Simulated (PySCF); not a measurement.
PySCF input for 4-methyl-2H-pyrrole (C5H7N), SMILES CC1=CCN=C1, PBE0/def2-TZVP. Coordinates come from a B3LYP-D3(BJ)/def2-SVP optimisation. Other conformers were not sampled.

```python
import numpy as np
from pyscf import gto, scf, dft, lo
from pyscf.data import radii
from pyscf.prop.polarizability import rks as pol

mol = gto.M(
    atom='''
    C     0.02187499   -2.19489210    0.00000000
    C     0.06457500   -0.70024469    0.00000000
    C     1.12693034    0.13727544    0.00000000
    C     0.59657010    1.54078141    0.00000000
    N    -0.85641051    1.43965354   -0.00000000
    C    -1.12365010    0.18046883   -0.00000000
    H    -0.51440055   -2.57717741    0.88524861
    H    -0.51440055   -2.57717741   -0.88524861
    H     1.03227162   -2.62855610    0.00000000
    H     2.18220924   -0.13959743    0.00000000
    H     0.92529518    2.12453340   -0.88067413
    H     0.92529517    2.12453340    0.88067413
    H    -2.15919849   -0.18446651   -0.00000000
    ''',
    basis='def2-TZVP',
    charge=0,
    spin=0,
    symmetry=True,
    max_memory=1600,
    verbose=4,
)
mf = dft.RKS(mol, xc='pbe0').density_fit(auxbasis='def2-universal-jkfit')
mf.grids.level = 3
mf.conv_tol = 1e-10
mf.max_cycle = 100
mf.kernel()
mf.analyze()

# [left out here: the lines that compute and print the populations, bond orders and multipoles]
```

Output:

```
PySCF version 2.14.0

[INPUT] verbose = 4
[INPUT] num. atoms = 13
[INPUT] num. electrons = 44
[INPUT] charge = 0
[INPUT] spin (= nelec alpha-beta = 2S) = 0
[INPUT] symmetry True subgroup None
[INPUT] Mole.unit = angstrom
[INPUT] Symbol           X                Y                Z      unit          X                Y                Z       unit  Magmom
[INPUT]  1 C      0.021874990000  -2.194892100000   0.000000000000 AA    0.041337740078  -4.147744941971   0.000000000000 Bohr   0.0
[INPUT]  2 C      0.064575000000  -0.700244690000   0.000000000000 AA    0.122029064494  -1.323270684281   0.000000000000 Bohr   0.0
[INPUT]  3 C      1.126930340000   0.137275440000   0.000000000000 AA    2.129589704063   0.259412985229   0.000000000000 Bohr   0.0
[INPUT]  4 C      0.596570100000   1.540781410000   0.000000000000 AA    1.127354103104   2.911654882721   0.000000000000 Bohr   0.0
[INPUT]  5 N     -0.856410510000   1.439653540000   0.000000000000 AA   -1.618381314099   2.720550904861   0.000000000000 Bohr   0.0
[INPUT]  6 C     -1.123650100000   0.180468830000   0.000000000000 AA   -2.123390948840   0.341036662721   0.000000000000 Bohr   0.0
[INPUT]  7 H     -0.514400550000  -2.577177410000   0.885248610000 AA   -0.972076157826  -4.870159479316   1.672877425052 Bohr   0.0
[INPUT]  8 H     -0.514400550000  -2.577177410000  -0.885248610000 AA   -0.972076157826  -4.870159479316  -1.672877425052 Bohr   0.0
[INPUT]  9 H      1.032271620000  -2.628556100000   0.000000000000 AA    1.950710647961  -4.967251132055   0.000000000000 Bohr   0.0
[INPUT] 10 H      2.182209240000  -0.139597430000   0.000000000000 AA    4.123777810095  -0.263800910393   0.000000000000 Bohr   0.0
[INPUT] 11 H      0.925295180000   2.124533400000  -0.880674130000 AA    1.748554474580   4.014786268491  -1.664232910690 Bohr   0.0
[INPUT] 12 H      0.925295170000   2.124533400000   0.880674130000 AA    1.748554455683   4.014786268491   1.664232910690 Bohr   0.0
[INPUT] 13 H     -2.159198490000  -0.184466510000   0.000000000000 AA   -4.080293794674  -0.348591183054   0.000000000000 Bohr   0.0

nuclear repulsion = 218.118385358213
point group symmetry = Cs
symmetry origin: [1.28844955e-09 2.57689922e-09 0.00000000e+00]
symmetry axis x: [ 1.00000000e+00  2.83554993e-09 -2.74306126e-10]
symmetry axis y: [ 2.83554993e-09 -1.00000000e+00 -5.27294325e-18]
symmetry axis z: [2.74306126e-10 5.26741627e-18 1.00000000e+00]
num. orbitals of irrep A' = 153
num. orbitals of irrep A" = 75
number of shells = 94
number of NR pGTOs = 332
number of NR cGTOs = 228
basis = def2-TZVP
ecp = {}


[settings echo left out]
init E= -249.991433444464
HOMO (A") = -0.28971171254593  LUMO (A") = -0.105999449524232  gap/eV = 4.99907
cycle= 1 E= -249.2191569821  delta_E= 0.772  |g|= 0.367  |ddm|= 2.76
HOMO (A') = -0.196005924301964  LUMO (A") = 0.00875246976777083  gap/eV = 5.57176
cycle= 2 E= -249.200449814628  delta_E= 0.0187  |g|= 0.485  |ddm|= 0.84
HOMO (A") = -0.255307549802513  LUMO (A") = -0.0290435319021744  gap/eV = 6.15696
cycle= 3 E= -249.252608227915  delta_E= -0.0522  |g|= 0.122  |ddm|= 0.48
HOMO (A") = -0.263845401154958  LUMO (A") = -0.0344215435343833  gap/eV = 6.24294
cycle= 4 E= -249.255389059406  delta_E= -0.00278  |g|= 0.0455  |ddm|= 0.0972
HOMO (A") = -0.260178475313974  LUMO (A") = -0.0318516625604303  gap/eV = 6.21309
cycle= 5 E= -249.25587836626  delta_E= -0.000489  |g|= 0.00737  |ddm|= 0.038
HOMO (A") = -0.260688839179653  LUMO (A") = -0.0319539613980053  gap/eV = 6.22419
cycle= 6 E= -249.25588865379  delta_E= -1.03e-05  |g|= 0.00344  |ddm|= 0.00787
HOMO (A") = -0.260651941319977  LUMO (A") = -0.031932875189024  gap/eV = 6.22376
cycle= 7 E= -249.255891239461  delta_E= -2.59e-06  |g|= 0.000981  |ddm|= 0.00261
HOMO (A") = -0.260606537638833  LUMO (A") = -0.0319204593580168  gap/eV = 6.22287
cycle= 8 E= -249.255891461181  delta_E= -2.22e-07  |g|= 0.000324  |ddm|= 0.000861
HOMO (A") = -0.260614659147448  LUMO (A") = -0.0319157260198449  gap/eV = 6.22321
cycle= 9 E= -249.255891488243  delta_E= -2.71e-08  |g|= 5.76e-05  |ddm|= 0.000266
HOMO (A") = -0.260615698434696  LUMO (A") = -0.0319172382283194  gap/eV = 6.22320
cycle= 10 E= -249.255891488938  delta_E= -6.95e-10  |g|= 2.15e-05  |ddm|= 6.04e-05
HOMO (A") = -0.260615491801409  LUMO (A") = -0.0319166733638794  gap/eV = 6.22321
cycle= 11 E= -249.255891489025  delta_E= -8.76e-11  |g|= 9.07e-06  |ddm|= 1.86e-05
HOMO (A") = -0.260614654786866  LUMO (A") = -0.0319163211073558  gap/eV = 6.22320
Extra cycle  E= -249.255891489012  delta_E= 1.31e-11  |g|= 1.2e-05  |ddm|= 1.29e-05
converged SCF energy = -249.255891489012
**** SCF Summaries ****
Total Energy =                        -249.255891489012214
Nuclear Repulsion Energy =             218.118385358213260
One-electron Energy =                 -767.335309217927602
Two-electron Energy =                  299.961032370702128
Two-electron Coulomb Energy =          336.286869889767047
DFT Exchange-Correlation Energy =      -36.325837519064933
[...]
pop of  2 C 3py           0.00401
pop of  2 C 3pz           0.00553
pop of  2 C 4px           0.00094
pop of  2 C 4py           0.00051
pop of  2 C 4pz           0.00022
pop of  2 C 3dxy          0.00175
pop of  2 C 3dyz          0.00042
pop of  2 C 3dz^2         0.00206
pop of  2 C 3dxz          0.00085
pop of  2 C 3dx2-y2       0.00081
pop of  2 C 4dxy          0.00029
pop of  2 C 4dyz          0.00009
pop of  2 C 4dz^2         0.00014
pop of  2 C 4dxz          0.00017
pop of  2 C 4dx2-y2       0.00053
pop of  2 C 4f-3          0.00044
pop of  2 C 4f-2          0.00005
pop of  2 C 4f-1          0.00028
pop of  2 C 4f+0          0.00026
pop of  2 C 4f+1          0.00068
pop of  2 C 4f+2          0.00007
pop of  2 C 4f+3          0.00045
pop of  3 C 1s            1.99991
pop of  3 C 2s            1.00913
pop of  3 C 3s            0.00370
pop of  3 C 4s            0.00129
pop of  3 C 5s            0.00009
pop of  3 C 2px           0.90816
pop of  3 C 2py           1.04940
pop of  3 C 2pz           1.12177
pop of  3 C 3px           0.00597
pop of  3 C 3py           0.00392
pop of  3 C 3pz           0.00226
pop of  3 C 4px           0.00058
pop of  3 C 4py           0.00041
pop of  3 C 4pz           0.00051
pop of  3 C 3dxy          0.00243
pop of  3 C 3dyz          0.00146
pop of  3 C 3dz^2         0.00166
pop of  3 C 3dxz          0.00261
pop of  3 C 3dx2-y2       0.00157
pop of  3 C 4dxy          0.00030
pop of  3 C 4dyz          0.00015
pop of  3 C 4dz^2         0.00025
pop of  3 C 4dxz          0.00003
pop of  3 C 4dx2-y2       0.00025
pop of  3 C 4f-3          0.00006
pop of  3 C 4f-2          0.00017
pop of  3 C 4f-1          0.00092
pop of  3 C 4f+0          0.00005
pop of  3 C 4f+1          0.00034
pop of  3 C 4f+2          0.00002
pop of  3 C 4f+3          0.00057
pop of  4 N 1s            1.99993
pop of  4 N 2s            1.44808
pop of  4 N 3s            0.01035
pop of  4 N 4s            0.00042
pop of  4 N 5s            0.00003
pop of  4 N 2px           1.24350
pop of  4 N 2py           1.40613
pop of  4 N 2pz           1.13334
pop of  4 N 3px           0.00669
pop of  4 N 3py           0.00662
pop of  4 N 3pz           0.00409
pop of  4 N 4px           0.00023
pop of  4 N 4py           0.00045
pop of  4 N 4pz           0.00015
pop of  4 N 3dxy          0.00144
pop of  4 N 3dyz          0.00254
pop of  4 N 3dz^2         0.00351
pop of  4 N 3dxz          0.00045
pop of  4 N 3dx2-y2       0.00421
pop of  4 N 4dxy          0.00010
pop of  4 N 4dyz          0.00003
pop of  4 N 4dz^2         0.00030
pop of  4 N 4dxz          0.00009
pop of  4 N 4dx2-y2       0.00014
pop of  4 N 4f-3          0.00023
pop of  4 N 4f-2          0.00006
pop of  4 N 4f-1          0.00025
pop of  4 N 4f+0          0.00009
pop of  4 N 4f+1          0.00012
pop of  4 N 4f+2          0.00001
pop of  4 N 4f+3          0.00039
pop of  5 C 1s            1.99991
pop of  5 C 2s            1.00044
pop of  5 C 3s            0.00561
pop of  5 C 4s            0.00074
pop of  5 C 5s            0.00012
pop of  5 C 2px           1.06915
pop of  5 C 2py           0.95467
pop of  5 C 2pz           0.93389
pop of  5 C 3px           0.00430
pop of  5 C 3py           0.01037
pop of  5 C 3pz           0.00189
pop of  5 C 4px           0.00065
pop of  5 C 4py           0.00107
pop of  5 C 4pz           0.00019
pop of  5 C 3dxy          0.00329
pop of  5 C 3dyz          0.00216
pop of  5 C 3dz^2         0.00202
pop of  5 C 3dxz          0.00110
pop of  5 C 3dx2-y2       0.00166
pop of  5 C 4dxy          0.00021
pop of  5 C 4dyz          0.00004
pop of  5 C 4dz^2         0.00019
pop of  5 C 4dxz          0.00002
pop of  5 C 4dx2-y2       0.00074
pop of  5 C 4f-3          0.00073
pop of  5 C 4f-2          0.00003
pop of  5 C 4f-1          0.00050
pop of  5 C 4f+0          0.00037
pop of  5 C 4f+1          0.00066
pop of  5 C 4f+2          0.00002
pop of  5 C 4f+3          0.00027
pop of  6 H 1s            0.86617
pop of  6 H 2s            0.00405
pop of  6 H 3s            0.00227
pop of  6 H 2px           0.00019
pop of  6 H 2py           0.00017
pop of  6 H 2pz           0.00048
pop of  7 H 1s            0.86617
pop of  7 H 2s            0.00405
pop of  7 H 3s            0.00227
pop of  7 H 2px           0.00019
pop of  7 H 2py           0.00017
pop of  7 H 2pz           0.00048
pop of  8 H 1s            0.86821
pop of  8 H 2s            0.00411
pop of  8 H 3s            0.00222
pop of  8 H 2px           0.00057
pop of  8 H 2py           0.00018
pop of  8 H 2pz           0.00003
pop of  9 H 1s            0.86544
pop of  9 H 2s            0.00493
pop of  9 H 3s            0.00258
pop of  9 H 2px           0.00078
pop of  9 H 2py           0.00015
pop of  9 H 2pz           0.00024
pop of  10 H 1s           0.84817
pop of  10 H 2s           0.00496
pop of  10 H 3s           0.00246
pop of  10 H 2px          0.00026
pop of  10 H 2py          0.00035
pop of  10 H 2pz          0.00055
pop of  11 H 1s           0.84817
pop of  11 H 2s           0.00496
pop of  11 H 3s           0.00246
pop of  11 H 2px          0.00026
pop of  11 H 2py          0.00035
pop of  11 H 2pz          0.00055
pop of  12 H 1s           0.87101
pop of  12 H 2s           0.00571
pop of  12 H 3s           0.00278
pop of  12 H 2px          0.00100
pop of  12 H 2py          0.00014
pop of  12 H 2pz          0.00008
 [note: PySCF takes these on meta-Lowdin orbitals]
 ** Mulliken atomic charges  **
charge of    0C =     -0.34977
charge of    1C =     -0.01966
charge of    2C =     -0.14933
charge of    3C =     -0.11993
charge of    4N =     -0.27395
charge of    5C =      0.00299
charge of    6H =      0.12666
charge of    7H =      0.12666
charge of    8H =      0.12467
charge of    9H =      0.12588
charge of   10H =      0.14325
charge of   11H =      0.14325
charge of   12H =      0.11928
Dipole moment(X, Y, Z, Debye):  1.46197, -1.83740, -0.00000
Mulliken charges [-0.387   0.1076 -0.2732 -0.0173 -0.2112 -0.1338  0.1372  0.1372  0.1346
  0.1274  0.1299  0.1299  0.1189] spin [0. 0. 0. 0. 0. 0. 0. 0. 0. 0. 0. 0. 0.]
lowdin charges [-0.2726 -0.2009 -0.1276 -0.2786  0.0928 -0.1969  0.1348  0.1348  0.1329
  0.1387  0.154   0.154   0.1349] spin [0. 0. 0. 0. 0. 0. 0. 0. 0. 0. 0. 0. 0.]
meta_lowdin charges [-0.3498 -0.0197 -0.1493 -0.1199 -0.2739  0.003   0.1267  0.1267  0.1247
  0.1259  0.1432  0.1432  0.1193] spin [0. 0. 0. 0. 0. 0. 0. 0. 0. 0. 0. 0. 0.]
IAO charges [-0.4357 -0.0304 -0.1765 -0.1665 -0.3031 -0.0042  0.1555  0.1555  0.154
  0.1554  0.1735  0.1735  0.1489] spin [0. 0. 0. 0. 0. 0. 0. 0. 0. 0. 0. 0. 0.]
bond order C1-C2: Mayer 0.934, Wiberg (Lowdin) 1.266
bond order C1-C3: Mayer 0.019, Wiberg (Lowdin) 0.193
bond order C2-C3: Mayer 1.744, Wiberg (Lowdin) 1.796
bond order C2-C4: Mayer -0.029, Wiberg (Lowdin) 0.266
bond order C3-C4: Mayer 1.070, Wiberg (Lowdin) 1.222
bond order C2-N5: Mayer -0.012, Wiberg (Lowdin) 0.208
bond order C3-N5: Mayer 0.090, Wiberg (Lowdin) 0.211
bond order C4-N5: Mayer 1.050, Wiberg (Lowdin) 1.325
bond order C1-C6: Mayer 0.002, Wiberg (Lowdin) 0.132
bond order C2-C6: Mayer 1.047, Wiberg (Lowdin) 1.199
bond order C3-C6: Mayer 0.075, Wiberg (Lowdin) 0.285
bond order C4-C6: Mayer 0.033, Wiberg (Lowdin) 0.326
bond order N5-C6: Mayer 1.914, Wiberg (Lowdin) 2.159
bond order C1-H7: Mayer 0.962, Wiberg (Lowdin) 0.888
bond order C1-H8: Mayer 0.962, Wiberg (Lowdin) 0.888
bond order C1-H9: Mayer 0.985, Wiberg (Lowdin) 0.894
bond order C3-H10: Mayer 0.950, Wiberg (Lowdin) 0.851
bond order C4-H11: Mayer 0.915, Wiberg (Lowdin) 0.835
bond order C4-H12: Mayer 0.915, Wiberg (Lowdin) 0.835
bond order C6-H13: Mayer 0.968, Wiberg (Lowdin) 0.861
dipole / D [ 1.462  -1.8374 -0.    ] traceless quadrupole (Buckingham) / D A [[ 2.2     7.3402 -0.    ]
 [ 7.3402 -0.7886 -0.    ]
 [-0.     -0.     -1.4114]]
ESP charges [-0.8293  0.3738 -0.4198  0.1734 -0.5743  0.1944  0.207   0.207   0.2361
  0.17    0.0913  0.0913  0.079 ]
Isotropic polarizability 62.8557730727
Polarizability anisotropy 29.5753025093
 [note: PySCF takes this from the diagonal elements alone (67.01, 77.47, 44.09 bohr^3); in this frame the tensor also has xy = 6.49 bohr^3, so the true, rotation-invariant anisotropy is larger]
```

The calculation finished and met its thresholds.

Cost: roughly 80 core-seconds.
